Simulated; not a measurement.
`[CH3][Al]([GaH2])[BH]Cl` + HBr → `[CH3][Al]([GaH2])[Br]` + `BCl` at 700 K and 1 bar (cleavage of the Al–B bond).

Isolated molecules relaxed with PBE0-D4/def2-TZVP; ΔE leaves out vibrations. CBS: MP2 limit from def2 TZ/QZ plus the TZ coupled-cluster correction, frozen cores. This one scheme is used for every species. For Br, Ga outer-core shells are correlated without core-valence functions, which leaves a few kJ/mol of doubt a bond. Scalar relativity is left out up to krypton. One conformer a species, not always the lowest.

```csv
species,CCSD(T)/CBS energy (Eh),H − E (kJ/mol),S (J/(mol·K))
`[CH3][Al]([GaH2])[BH]Cl`,-2692.18962,260.2,579.9
HBr,-2573.91920,36.5,223.7
`[CH3][Al]([GaH2])[Br]`,-4780.39773,211.3,517.6
`BCl`,-485.78909,86.3,276.7
```

H − E and S are ideal-gas, rigid-rotor, harmonic terms from PBE0-D4/def2-TZVP, for one conformer and one mirror image of each species. 1 Eh = 2625.50 kJ/mol, R = 8.31446 J/(mol·K).

Q: By hand: ΔE, ΔH, ΔS and ΔG.

A: ΔE = (-4780.39773) + (-485.78909) − (-2692.18962) − (-2573.91920) = -0.07800 Eh = -204.8 kJ/mol. Δ(H − E) = 211.3 + 86.3 − 260.2 − 36.5 = 0.9, so ΔH = -203.9 kJ/mol. ΔS = 517.6 + 276.7 − 579.9 − 223.7 = -9.3 J/(mol·K). ΔG = -203.9 − 700 × (-9.3)/1000 = -197.4 kJ/mol.

Q: By hand: the equilibrium constant, and the temperature at which ΔG would vanish if ΔH and ΔS stayed fixed.

A: log₁₀ K = −ΔG/(RT ln 10) = 14.7. ΔG = 0 at ΔH/ΔS = 21925 K, far beyond where these terms or the molecules hold.

The number of gas molecules stays the same, so ΔS is small and ΔH decides. A doubt of 5 kJ/mol in ΔE shifts log₁₀ K by 0.4 here. Other conformers and mirror images would add mixing entropy, several J/(mol·K) or more a flexible species. Modes under 60 cm⁻¹, often nearly free rotors, make the harmonic entropy too high. These are equilibria of isolated gas molecules and say nothing of rates. Largest T1 diagnostic: 0.014 (customary marks: 0.02 for closed shells, 0.045 for open ones).

Wall-clock times of runs on species here (2 to 11 atoms): PBE0-D4/def2-TZVP relaxation (4 runs), 2.5 s to 4.6 min each on 2 to 4 threads, plus one NVIDIA H100 GPU for one of the runs; PBE0-D4/def2-TZVP vibrational analysis (4 runs), 3.1 s to 3.8 min each on 2 to 4 threads, plus one NVIDIA H100 GPU for one of the runs. They ran on AMD EPYC 7R13 or Arm Neoverse V1 (where recorded). Some hosts and some GPUs were shared with other jobs. The program was a development build.
